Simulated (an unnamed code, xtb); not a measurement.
PBE against PBE0 for GeF2(CH3)2, multiplicity 1. Each level is taken at its own relaxed geometries (xtb for GFN2-xTB; the unnamed code for the rest; where no basis is named, def2-TZVP; DFT functionals carry a dispersion term only where D3 is named).

The structure compared is the lowest at PBE0 among those that both levels reach and that pass the checks made (modes over 15 cm⁻¹, clear bonding, no singlet with degenerate open orbitals and, where defined, T1 under 0.022 for singlets or 0.03 for open shells and <S²> within 0.1 of the pure value). Its geometry at PBE:

```xyz
11

Ge     0.4070     0.4108     0.0845
F      1.2312     0.8307     1.5843
F      1.0964     1.5174    -1.1010
C     -1.4680     0.8804     0.2988
H     -2.0082     0.7120    -0.6415
H     -1.9200     0.2724     1.0929
H     -1.5363     1.9407     0.5710
C      0.9658    -1.3871    -0.4032
H      0.6266    -2.1052     0.3543
H      0.5447    -1.6604    -1.3791
H      2.0609    -1.4117    -0.4612
```
Charge 0, spin multiplicity 1.

| quantity | GFN2-xTB | PBE | PBE0 |
|---|---|---|---|
| Cs saddle (mode on H atoms) above the C2v minimum (kcal/mol) | 0.2 | 0.5 | ___ |
| mean C–Ge bond (Å) | 1.982 | 1.945 | ___ |
| mean C–H bond (Å) | 1.086 | 1.097 | ___ |
| mean F–Ge bond (Å) | 1.760 | 1.762 | ___ |
| highest mode (cm⁻¹) | 3042 | 3091 | ___ |
| harmonic zero-point energy (kcal/mol) | 46.48 | 47.45 | ___ |

### Question
Estimate the withheld PBE0 values from the levels shown.

### Answer

- Cs saddle (mode on H atoms) above the C2v minimum (kcal/mol), PBE0: 0.6
- mean C–Ge bond (Å), PBE0: 1.927
- mean C–H bond (Å), PBE0: 1.090
- mean F–Ge bond (Å), PBE0: 1.737
- highest mode (cm⁻¹), PBE0: 3170
- harmonic zero-point energy (kcal/mol), PBE0: 48.91

PBE − PBE0: Cs saddle (mode on H atoms) above the C2v minimum (kcal/mol) -0.1; mean C–Ge bond (Å) +0.018; mean C–H bond (Å) +0.007; mean F–Ge bond (Å) +0.025; highest mode (cm⁻¹) -78; harmonic zero-point energy (kcal/mol) -1.47.

Energy differences are electronic, without zero-point terms. The ab initio and DFT runs are restricted. Only some starts were tried; other isomers or loose complexes may lie lower. Modes are matched by rank, not by symmetry. 

PBE0 is itself an approximate functional, so these are differences between two approximations. Differences are taken before rounding.
Bonds are judged by distance (1.2 times the sum of covalent radii, 1.32 for bridging hydrogen, 1.5 where pieces are held stiffly; atoms across a flat four-ring of two O, N, S or halogen bridges, and doubly bridged s-block atoms, are not joined).
